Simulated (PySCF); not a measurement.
Ge(H)2(Et)(NMe2), SMILES C[CH2][GeH2][N](C)C (C₄H₁₃GeN) (GFN2-xTB optimised geometry):

```
19

Ge    -0.314    -0.921     0.000
C     -1.235     0.854     0.000
C     -2.752     0.737     0.056
N      1.521    -0.921     0.000
C      2.215    -0.487     1.190
C      2.223    -0.543    -1.205
H     -0.673    -1.709     1.234
H     -0.676    -1.722    -1.225
H     -0.879     1.432     0.856
H     -0.940     1.403    -0.897
H     -3.215     1.722     0.058
H     -3.061     0.208     0.955
H     -3.124     0.183    -0.804
H      3.209    -0.944     1.223
H      2.343     0.603     1.235
H      1.655    -0.809     2.068
H      2.355     0.544    -1.297
H      3.215    -1.004    -1.211
H      1.667    -0.902    -2.070
```

Method: PBE0/def2-SVP in PySCF.

Problem. What are the frontier orbital energies and the dipole moment?

Solution. HOMO-2 -9.03 eV, HOMO-1 -8.40 eV, HOMO -5.85 eV, LUMO 1.22 eV, LUMO+1 1.55 eV; dipole moment 1.11 D.

On the same geometry PBE/def2-SVP (PySCF 2.14.0) gives HOMO-2 -7.66 eV, HOMO-1 -7.08 eV, HOMO -4.51 eV, LUMO 0.37 eV, LUMO+1 0.72 eV; dipole moment 1.07 D.

Meta-Löwdin charges at PBE0/def2-SVP: Ge1 0.58, C2 -0.38, C3 -0.29, N4 -0.39, C5 -0.19, C6 -0.19, H7 -0.09, H8 -0.08, H9 0.10, H10 0.10, H11 0.10, H12 0.10, H13 0.10, H14 0.09, H15 0.07, H16 0.10, H17 0.07, H18 0.09, H19 0.10.
